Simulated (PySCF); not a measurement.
# A computed series [M(OH)3]−

Computed with PySCF 2.14.0, PBE0, def2-SVP on the ligands, density fitting, scalar-relativistic core potentials, no spin-orbit coupling, vacuum. Each member is relaxed from one template within its symmetry. Distances are means of the shortest metal–ligand contacts, charges and spins Mulliken's; removal energies are rigid, with the ligand's formal charge and no counterpoise, so too large; for an anion taken off a cation in vacuum most of it is the attraction of opposite charges, and multiply charged cations can part far more cheaply with an electron moved from ligand to metal. lcecp potentials hold a fixed number of 4f electrons in the core, out of states, spins and gaps.

| metal | basis on the metal | point group | M–OH (Å) | charge on M (e) | removal of one OH (eV) | strongest infrared band, degenerate modes summed (cm⁻¹) | unstable modes (below −25 cm⁻¹) |
| --- | --- | --- | --- | --- | --- | --- | --- |
| La | lcecp-0-SVP with ECP47 | D3h | 2.359 | 0.61 | 4.50 | 235 | 0 |
| Nd | lcecp-0-SVP with ECP50 | D3h | 2.308 | 0.57 | 4.61 | 232 | 0 |
| Dy | lcecp-0-SVP with ECP56 | D3h | 2.232 | 0.54 | 4.83 | 222 | 0 |
| Hg | def2-SVP with ECP60 | C1 | 2.120 | 0.36 | 5.73 | – | 1 |
| Ra | CRENBL with ECP78 | C3v | 2.473 | 0.74 | 4.35 | 250 | 0 |

A further member has point group D3h, M–OH (Å) 2.267, charge on M (e) 0.55, removal of one OH (eV) 4.73, strongest infrared band, degenerate modes summed (cm⁻¹) 230, unstable modes (below −25 cm⁻¹) 0. Which metal is it?

Eu, lcecp-0-SVP with ECP53. This is one of several that fit.

From La to Dy the M–OH distance shrinks by 0.13 Å, the lanthanide contraction, and the energy to remove one OH rises by 0.33 eV.

Members with unstable modes aren't minima as they stand: saddle points kept by symmetry or, where the modes are soft, flat surfaces and noise. Moved off a saddle point of the template and relaxed again: Hg. One start shape was tried for each, so a minimum needn't be the lowest isomer. Oxidation states forced by the potential, rare, strongly oxidising or of another configuration in reality: [La(OH)3]−, [Nd(OH)3]−, [Dy(OH)3]−.

Timing: 24 timed runs behind this (inputs of 7 atoms) needed 0.5 s to 1.8 min of wall time each (median 18 s), on 2 threads of AMD EPYC 9R45 (Zen 5) or Arm Neoverse V1. The hosts were shared with other jobs, which can slow a run.
